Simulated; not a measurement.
A geometry optimisation was started from the structure below. GeF3(CH3), start shape: square pyramidal with the centre at the apex.

```xyz
8

Ge    -0.7858     0.0000     0.7266
C      0.9246     0.0000    -0.0710
H      1.6886     0.0000     0.7064
H      1.0373    -0.8898    -0.6904
H      1.0373     0.8898    -0.6904
F     -0.7858     1.5446     0.0063
F     -2.3304     0.0000     0.0063
F     -0.7858    -1.5446     0.0063
```
Charge 0, spin multiplicity 1.

Problem. What does the optimisation end at, by PBE0/def2-TZVP, restricted as run?

Solution. After 15 energy evaluations the energy has fallen by 123.5 kcal/mol and the intended bonds are there, in a shape that is tetrahedral. The end point (C3v): first-order saddle, 87i cm⁻¹. The lowest imaginary mode moves mainly H3, H4, H5. The symmetry of the start probably held the run here.
Displaced along the imaginary mode, the structure relaxes by a further 0.44 kcal/mol and now the bonds are those of the previous point, in a shape that is tetrahedral (now against before: another conformation, F–Ge–C–H torsions 60° against 0/120°). The end point (C3v): minimum.

Final geometry:
Bonds (Å): Ge1–C2 1.911, Ge1–F6 1.714, Ge1–F7 1.714, Ge1–F8 1.714, C2–H3 1.089, C2–H4 1.089, C2–H5 1.089; angles (°): C2–Ge1–F6 113.3, C2–Ge1–F7 113.3, C2–Ge1–F8 113.3, F6–Ge1–F7 105.4, F6–Ge1–F8 105.4, F7–Ge1–F8 105.4, Ge1–C2–H3 109.2, Ge1–C2–H4 109.2, Ge1–C2–H5 109.2, H3–C2–H4 109.7, H3–C2–H5 109.7, H4–C2–H5 109.7.

Bonds are judged by distance (1.2 times the sum of covalent radii, 1.32 for bridging hydrogen, 1.5 where pieces are held stiffly; atoms across a flat four-ring of two O, N, S or halogen bridges, and doubly bridged s-block atoms, are not joined).
